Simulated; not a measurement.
System: C5H10O, net charge 0, singlet state. SMILES: O=C(CCC)C

Atoms: C1, C2, C3, C4, O5, C6, H7, H8, H9, H10, H11, H12, H13, H14, H15, H16. Bonds: C1-C2, C1-H7, C1-H8, C1-H9, C2-C3, C2-H10, C2-H11, C3-C4, C3-H12, C3-H13, C4-O5, C4-C6, C6-H14, C6-H15, C6-H16.

Optimised bond lengths (Å) and angles (degrees) at several levels: HF/def2-TZVP with the program; r2SCAN/def2-TZVP with the program; B3LYP-D3(BJ)/def2-TZVP with the program; PBE0/def2-TZVP with the program; wB97X-V/def2-TZVP with the program.

```tsv
coordinate	HF/def2-TZVP	r2SCAN/def2-TZVP	B3LYP-D3(BJ)/def2-TZVP	PBE0/def2-TZVP	wB97X-V/def2-TZVP
C1-C2	1.525	1.523	1.526	1.519	1.526
C1-H7	1.086	1.094	1.093	1.094	1.095
C1-H9	1.084	1.092	1.091	1.092	1.093
C2-C3	1.522	1.520	1.522	1.516	1.522
C2-H10	1.084	1.094	1.092	1.093	1.095
C3-C4	1.516	1.515	1.517	1.512	1.518
C3-H12	1.088	1.099	1.097	1.098	1.099
C4-O5	1.186	1.211	1.209	1.206	1.209
C2-C1-H7	111.4	111.3	111.3	111.4	111.2
C2-C1-H9	110.9	111.3	111.2	111.3	111.2
```
